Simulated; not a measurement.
Task: Species: Pa XLV. Configuration: [Kr] 4d10 4f1. All-electron calculation, scalar-relativistic Kohn-Sham, LB94 model potential, spin-polarised, spherical densities, finite nucleus; open shells are filled with parallel spins first (spin-orbit coupling, left out, can overturn this in heavy ions); Fermi nuclear charge, rms radius 5.6995 fm. Program: a radial shooting solver on a logarithmic mesh with Libxc functionals. Some entries of the table are withheld. Estimate them.

orbital  occ.  eigenvalue (Ry)  <1/r> (bohr^-1)
1s down     1        -8467.260            120.4
1s up       1        -8467.260            120.4
2s down     1        -1696.008            28.37
2s up       1        -1696.003            28.37
2p down     3        -1439.506            23.86
2p up       3        -1439.502            23.86
3s up       1        -534.1788            10.52
3s down     1        -534.1685            10.53
3p up       3        -462.4657            9.264
3p down     3        -462.4474            9.265
3d up       5        -399.6603            8.601
3d down     5        -399.6510            8.602
4s up       1        -228.4718            4.877
4s down     1        -228.2945            4.876
4p up       3        -203.2299            4.379
4p down     3        -203.0641            4.377
4d up       5              (1)            4.059
4d down     5              (2)            4.057
4f up       1              (3)            3.815
4f down     0              (4)            3.815

Result: 
(1) 4d up eigenvalue (Ry): -178.7047
(2) 4d down eigenvalue (Ry): -178.5414
(3) 4f up eigenvalue (Ry): -155.4563
(4) 4f down eigenvalue (Ry): -155.3006

Timing: the run behind this took 0.21 s of wall time on one thread (processor not recorded).
